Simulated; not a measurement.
A set of 12 reactions (carbene extrusion), with CCSD(T)/CBS values in kJ/mol:

```tsv
reaction	ΔE
`C[SiH2][Si](F)(F)F` → `[CH2]` (triplet) + `F[Si](F)(F)[SiH3]`	477.2
`[CH3][Al]1[CH2][SnH2]1` → `[CH2]1[AlH][SnH2]1` + `[CH2]` (triplet)	486.3
`[CH3][Zn][CH2]Cl` → `[CH2]` (triplet) + `Cl[CH2][ZnH]`	468.6
`C[CH](O)[SnH3]` → `[CH2]` (triplet) + `O[CH2][SnH3]`	448.5
`C[CH]1[AlH][AlH]1` → `[CH2]1[AlH][AlH]1` + `[CH2]` (triplet)	422.8
`[CH3][AlH][N]([SiH3])[SiH3]` → `[AlH2][N]([SiH3])[SiH3]` + `[CH2]` (triplet)	482.2
`F[CH](F)[GaH2]` → `[CH]F` + `[F][GaH2]`	207.4
`CCC#CCC` → `CC#CCC` + `[CH2]` (triplet)	434.7
`CB[Te]C` → `B[Te]C` + `[CH2]` (triplet)	481.0
`C[S][Ge]([CH3])([F])[F]` → `C[S][GeH]([F])[F]` + `[CH2]` (triplet)	488.6
`[SiH3]BCS[SiH3]` → `[SiH3]BS[SiH3]` + `[CH2]` (triplet)	326.5
`[NH2][GeH2][CH2]F` → `[CH]F` + `[NH2][GeH3]`	375.2
```

Gas-phase electronic energies from the program, PBE0-D4/def2-TZVP geometries. CCSD(T)/CBS is the MP2 limit (def2-TZVPP, def2-QZVPP) plus CCSD(T) − MP2 in def2-TZVPP, frozen cores. This one scheme is used for every species. Functionals use def2-TZVPP. B3LYP here is the variant with VWN-RPA as its local correlation; programs differ in this. Triplets are unrestricted, without spin–orbit coupling. Elements past krypton have def2 core potentials. For Ga, Ge, Sn, Te outer-core shells are correlated without core-valence functions, which leaves a few kJ/mol of doubt a bond. Scalar relativity is left out up to krypton. Each species was taken in one conformer, which may not be the lowest.

(1) Give the mean, mean absolute and largest difference (level minus CCSD(T)/CBS, kJ/mol) for: PBE-D4, r2SCAN-D4, B3LYP-D4, ωB97X-V, ωB97M-V, PBE0, B3LYP, MP2/def2-TZVPP, SCS-MP2/def2-TZVPP, CCSD/def2-TZVPP, CCSD(T)/def2-TZVPP, HF/def2-QZVPP, MP2/CBS(def2), CCSD/CBS(def2). (Estimate.)

The largest T1 diagnostic in the set is 0.018, for `[CH]F` (customary mark 0.02).

CCSD(T)/CBS is a level of theory with its own doubt, and the functionals carry their triple-zeta basis error, so these figures describe this set and don't rank the functionals.

## Answers

(1) Computed: 
| level | mean | mean absolute | largest |
| --- | --- | --- | --- |
| PBE-D4 | 8.4 | 8.4 | 29.0 |
| r2SCAN-D4 | -15.0 | 22.3 | -26.0 |
| B3LYP-D4 | -6.7 | 7.5 | -12.6 |
| ωB97X-V | 8.4 | 8.4 | 14.4 |
| ωB97M-V | 1.7 | 2.8 | 5.7 |
| PBE0 | -3.7 | 10.8 | 26.9 |
| B3LYP | -16.7 | 16.7 | -23.1 |
| MP2/def2-TZVPP | 4.7 | 5.2 | 21.7 |
| SCS-MP2/def2-TZVPP | 0.6 | 1.5 | -3.9 |
| CCSD/def2-TZVPP | -21.5 | 21.5 | -26.5 |
| CCSD(T)/def2-TZVPP | -11.5 | 11.5 | -14.4 |
| HF/def2-QZVPP | -135.3 | 135.3 | -160.4 |
| MP2/CBS(def2) | 16.2 | 16.2 | 28.2 |
| CCSD/CBS(def2) | -10.0 | 10.0 | -12.6 |

Wall times of runs on species here (3 to 16 atoms): PBE-D4/def2-TZVPP single point (26 runs), 0.5 to 8.5 s each on 2 to 4 threads, plus one NVIDIA H100 GPU for 3 of the runs; wB97X-V/def2-TZVPP single point (26 runs), 0.96 to 15 s each on 2 to 4 threads, plus one NVIDIA H100 GPU for 3 of the runs; wB97M-V/def2-TZVPP single point (26 runs), 1.6 to 20 s each on 2 to 4 threads, plus one NVIDIA H100 GPU for 3 of the runs; PBE0-D4/def2-TZVP vibrational analysis (21 runs), 1.9 s to 4.8 min each on 2 to 4 threads, plus one NVIDIA H100 GPU for 2 of the runs. They ran on various AMD EPYC, Arm Neoverse and Intel Xeon processors (where recorded). Some hosts and some GPUs were shared with other jobs. The program was a development build.
